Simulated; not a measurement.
The numbers below are computed, except where a source is named.
Ionisation ladder of caesium, from Cs XXIII to Cs XLIV. Each ion is in the ground configuration listed by NIST, and IE = E(next ion) - E(this ion). Level of theory: non-relativistic Kohn-Sham, LDA (Slater exchange, Perdew-Wang correlation), spin-unpolarised, spherical densities, point nucleus; relativity is left out, which matters for an element this heavy (a radial shooting solver on a logarithmic mesh with Libxc functionals).

| species | configuration | E (hartree) | IE, Delta-SCF (eV) | -e(HOMO) (eV) | HOMO | <r> HOMO (bohr) | IE, NIST (eV) | kind | error (eV) |
|---|---|---|---|---|---|---|---|---|---|
| Cs XXIII | [Ar] 3d10 4s2 4p3 | -7335.6422 | 699.67 | 682.32 | 4p | 0.655 | 700 | theory | -0.3 |
| Cs XXIV | [Ar] 3d10 4s2 4p2 | -7309.9298 | 734.55 | 717.07 | 4p | 0.649 | 753 | theory | -18.5 |
| Cs XXV | [Ar] 3d10 4s2 4p1 | -7282.9356 | 769.62 | 752.06 | 4p | 0.643 | 791 | theory | -21.4 |
| Cs XXVI | [Ar] 3d10 4s2 | -7254.6526 | 854.65 | 837.06 | 4s | 0.633 | 875 | theory | -20.4 |
| Cs XXVII | [Ar] 3d10 4s1 | -7223.2449 | 889.11 | 872.14 | 4s | 0.628 | 916.1 | semi-emp. | -27.0 |
| Cs XXVIII | [Ar] 3d10 | -7190.5707 | 1602.3 | 1560.8 | 3d | 0.265 | 1592 | theory | +10.3 |
| Cs XXIX | [Ar] 3d9 | -7131.6879 | 1686.3 | 1644.0 | 3d | 0.262 | 1672 | theory | +14.3 |
| Cs XXX | [Ar] 3d8 | -7069.7190 | 1771.8 | 1728.8 | 3d | 0.259 | 1757 | theory | +14.8 |
| Cs XXXI | [Ar] 3d7 | -7004.6081 | 1858.8 | 1815.0 | 3d | 0.256 | 1848 | theory | +10.8 |
| Cs XXXII | [Ar] 3d6 | -6936.2999 | 1947.2 | 1902.8 | 3d | 0.253 | 1936 | theory | +11.2 |
| Cs XXXIII | [Ar] 3d5 | -6864.7400 | 2037.2 | 1992.0 | 3d | 0.250 | 2029 | theory | +8.2 |
| Cs XXXIV | [Ar] 3d4 | -6789.8746 | 2128.6 | 2082.6 | 3d | 0.248 | 2137 | theory | -8.4 |
| Cs XXXV | [Ar] 3d3 | -6711.6510 | 2221.4 | 2174.7 | 3d | 0.245 | 2230 | theory | -8.6 |
| Cs XXXVI | [Ar] 3d2 | -6630.0173 | 2315.5 | 2268.2 | 3d | 0.242 | 2329 | theory | -13.5 |
| Cs XXXVII | [Ar] 3d1 | -6544.9229 | 2411.0 | 2363.1 | 3d | 0.240 | 2422 | theory | -11.0 |
| Cs XXXVIII | [Ar] | -6456.3187 | 2669.4 | 2627.2 | 3p | 0.272 | 2683 | theory | -13.6 |
| Cs XXXIX | [Ne] 3s2 3p5 | -6358.2188 | 2754.4 | 2711.8 | 3p | 0.271 | 2767 | theory | -12.6 |
| Cs XL | [Ne] 3s2 3p4 | -6256.9981 | 2839.9 | 2797.0 | 3p | 0.269 | 2859 | theory | -19.1 |
| Cs XLI | [Ne] 3s2 3p3 | -6152.6355 | 2925.8 | 2882.8 | 3p | 0.267 | 2945 | theory | -19.2 |
| Cs XLII | [Ne] 3s2 3p2 | -6045.1130 | 3012.2 | 2969.0 | 3p | 0.265 | 3118 | theory | -105.8 |
| Cs XLIII | [Ne] 3s2 3p1 | -5934.4179 | 3098.6 | 3055.4 | 3p | 0.264 | 3214 | theory | -115.4 |
| Cs XLIV | [Ne] 3s2 | -5820.5469 | 3273.0 | 3232.8 | 3s | 0.276 | 3392 | theory | -119.0 |

Reference values: NIST Atomic Spectra Database (exp. = measured, semi-emp. = semi-empirical, theory = theoretical value adopted there). The ionisation energy per charge of the ion left behind rises most, in proportion, at Cs XXVIII ([Ar] 3d10), from 32.930 to 57.224 eV. Relativity is left out here, which matters for elements this heavy. Spin polarisation and multiplet splitting are left out, so open shells lie too high by an amount that depends on their filling.

Beside tabulated values, note that spin-unpolarised runs miss the spin-polarisation part of the exchange energy of open shells.

Cost: 23 timed runs behind this needed 0.03 to 0.07 s of wall time each (median 0.05 s), on one thread (processor not recorded).
